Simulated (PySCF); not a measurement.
Isomers of C5H10ClNSi2, mass 175.004 u with the commonest isotopes. Method used: PBE0/pcSseg-1 in PySCF (dipole) on a GFN2-xTB geometry, gas phase. One conformer each, none proved a minimum here; rigid rotors.

**Question.** Order these by rotational constant C, smallest first.
A. `[Cl:1]/[C:2]1=[CH:3]/[SiH2:4]/[CH:5]=[CH:6]\[CH2:7][NH:8][SiH2:9]1` with C2–C3–Si4–C5 71°, C3–Si4–C5–C6 -68°, C5–C6–C7–N8 -6°, C6–C7–N8–Si9 97°
B. `[CH2:1]=[CH:2][SiH2:3][Si@H:4]([CH2:5][Cl:6])[CH2:7][C:8]#[N:9]` with C1–C2–Si3–Si4 -114°, C2–Si3–Si4–C5 -99°, Si3–Si4–C5–Cl6 55°, Si3–Si4–C7–C8 -58°
C. `[CH3:1][NH:2][Si@H:3]1[CH:4]=[CH:5][SiH2:6][CH:7]=[C:8]1[Cl:9]` with C1–N2–Si3–C4 62°, N2–Si3–C4–C5 129°, C4–C5–Si6–C7 -13°, C5–Si6–C7–C8 12°, N2–Si3–C8–C7 -133°
D. `[N:1]#[C:2][Si@@H:3]1[CH2:4][CH2:5][C@H:6]([Cl:7])[SiH2:8][CH2:9]1` with C2–Si3–C4–C5 -175°, Si3–C4–C5–C6 64°, C4–C5–C6–Cl7 58°, C5–C6–Si8–C9 52°
E. `[CH2:1]=[CH:2][C@@:3]([SiH3:4])([C:5]#[N:6])[C@@H:7]([SiH3:8])[Cl:9]` with C1–C2–C3–Si4 -98°, C2–C3–C7–Si8 -48°

**Answer.** B (434.7 MHz), C (522.6 MHz), A (555.7 MHz), D (571.5 MHz), E (691.1 MHz).

**Question.** Order these by rotational constant B, smallest first.
A. `[CH:1]#[C:2][Si@@H:3]1[CH2:4][Si@H:5]([Cl:6])[CH2:7][N:8]1[CH3:9]` with C2–Si3–C4–Si5 -112°, Si3–C4–Si5–Cl6 117°, C4–Si5–C7–N8 -11°, Si5–C7–N8–C9 -178°
B. `[Cl:1]/[C:2]1=[CH:3]/[SiH2:4]/[CH:5]=[CH:6]\[CH2:7][NH:8][SiH2:9]1` with C2–C3–Si4–C5 71°, C3–Si4–C5–C6 -68°, C5–C6–C7–N8 -6°, C6–C7–N8–Si9 97°
C. `[CH3:1][NH:2][Si@H:3]1[CH:4]=[CH:5][SiH2:6][CH:7]=[C:8]1[Cl:9]` with C1–N2–Si3–C4 62°, N2–Si3–C4–C5 129°, C4–C5–Si6–C7 -13°, C5–Si6–C7–C8 12°, N2–Si3–C8–C7 -133°
D. `[N:1]#[C:2][Si@@H:3]1[CH2:4][CH2:5][C@H:6]([Cl:7])[SiH2:8][CH2:9]1` with C2–Si3–C4–C5 -175°, Si3–C4–C5–C6 64°, C4–C5–C6–Cl7 58°, C5–C6–Si8–C9 52°
E. `[CH2:1]=[CH:2][C@@:3]([SiH3:4])([C:5]#[N:6])[C@@H:7]([SiH3:8])[Cl:9]` with C1–C2–C3–Si4 -98°, C2–C3–C7–Si8 -48°

**Answer.** D (632.0 MHz), A (679.5 MHz), B (720.0 MHz), C (875.7 MHz), E (910.0 MHz).

**Question.** Order these by out-of-plane moment Σ m c² = (Ia + Ib − Ic)/2, smallest first.
A. `[CH3:1][NH:2][Si@H:3]1[CH:4]=[CH:5][SiH2:6][CH:7]=[C:8]1[Cl:9]` with C1–N2–Si3–C4 62°, N2–Si3–C4–C5 129°, C4–C5–Si6–C7 -13°, C5–Si6–C7–C8 12°, N2–Si3–C8–C7 -133°
B. `[N:1]#[C:2][Si@@H:3]1[CH2:4][CH2:5][C@H:6]([Cl:7])[SiH2:8][CH2:9]1` with C2–Si3–C4–C5 -175°, Si3–C4–C5–C6 64°, C4–C5–C6–Cl7 58°, C5–C6–Si8–C9 52°
C. `[CH:1]#[C:2][Si@@H:3]1[CH2:4][Si@H:5]([Cl:6])[CH2:7][N:8]1[CH3:9]` with C2–Si3–C4–Si5 -112°, Si3–C4–Si5–Cl6 117°, C4–Si5–C7–N8 -11°, Si5–C7–N8–C9 -178°
D. `[CH2:1]=[CH:2][C@@:3]([SiH3:4])([C:5]#[N:6])[C@H:7]([SiH3:8])[Cl:9]` with C1–C2–C3–Si4 -93°, C2–C3–C7–Si8 -158°
E. `[CH2:1]=[CH:2][C@@:3]([SiH3:4])([C:5]#[N:6])[C@@H:7]([SiH3:8])[Cl:9]` with C1–C2–C3–Si4 -98°, C2–C3–C7–Si8 -48°
F. `[CH2:1]=[CH:2][SiH2:3][Si@H:4]([CH2:5][Cl:6])[CH2:7][C:8]#[N:9]` with C1–C2–Si3–Si4 -114°, C2–Si3–Si4–C5 -99°, Si3–Si4–C5–Cl6 55°, Si3–Si4–C7–C8 -58°
G. `[Cl:1]/[C:2]1=[CH:3]/[SiH2:4]/[CH:5]=[CH:6]\[CH2:7][NH:8][SiH2:9]1` with C2–C3–Si4–C5 71°, C3–Si4–C5–C6 -68°, C5–C6–C7–N8 -6°, C6–C7–N8–Si9 97°

**Answer.** A (25.39 u·Å²), F (47.48 u·Å²), G (66.47 u·Å²), C (110.21 u·Å²), B (118.05 u·Å²), D (136.51 u·Å²), E (142.28 u·Å²).

```json
{"SMILES": "CN[Si@H]1C=C[SiH2]C=C1Cl", "point group": "C1", "Ia (u·Å²)": "440.64", "Ib (u·Å²)": "577.09", "Ic (u·Å²)": "966.96", "κ": "0.13", "μa (D)": "0.31", "μb (D)": "1.62", "μc (D)": "0.20"}
{"SMILES": "Cl/C1=C/[SiH2]/C=C\\CN[SiH2]1", "point group": "C1", "Ia (u·Å²)": "340.59", "Ib (u·Å²)": "701.87", "Ic (u·Å²)": "909.52", "κ": "-0.65", "μa (D)": "2.51", "μb (D)": "0.72", "μc (D)": "0.02"}
{"SMILES": "C=C[C@@]([SiH3])(C#N)[C@@H]([SiH3])Cl", "point group": "C1", "Ia (u·Å²)": "460.41", "Ib (u·Å²)": "555.37", "Ic (u·Å²)": "731.23", "κ": "0.08", "μa (D)": "1.19", "μb (D)": "0.98", "μc (D)": "1.71"}
{"SMILES": "C#C[Si@@H]1C[Si@H](Cl)CN1C", "point group": "C1", "Ia (u·Å²)": "368.54", "Ib (u·Å²)": "743.76", "Ic (u·Å²)": "891.87", "κ": "-0.72", "μa (D)": "1.06", "μb (D)": "0.85", "μc (D)": "0.17"}
{"SMILES": "C=C[C@@]([SiH3])(C#N)[C@H]([SiH3])Cl", "point group": "C1", "Ia (u·Å²)": "429.59", "Ib (u·Å²)": "574.99", "Ic (u·Å²)": "731.56", "κ": "-0.23", "μa (D)": "0.64", "μb (D)": "1.98", "μc (D)": "0.86"}
{"SMILES": "C=C[SiH2][Si@H](CCl)CC#N", "point group": "C1", "Ia (u·Å²)": "547.96", "Ib (u·Å²)": "709.59", "Ic (u·Å²)": "1162.60", "κ": "0.14", "μa (D)": "2.12", "μb (D)": "1.86", "μc (D)": "0.80"}
{"SMILES": "N#C[Si@@H]1CC[C@H](Cl)[SiH2]C1", "point group": "C1", "Ia (u·Å²)": "320.66", "Ib (u·Å²)": "799.67", "Ic (u·Å²)": "884.24", "κ": "-0.88", "μa (D)": "3.13", "μb (D)": "1.74", "μc (D)": "2.76"}
```

Timing: 7 timed runs behind this (PBE0/pcSseg-1 NMR shielding; inputs of 19 atoms) took 55 s to 1.9 min of wall time each (median 92 s), on one thread of Arm Neoverse N1 or Arm Neoverse V1. The hosts were shared with other jobs, which can slow a run.
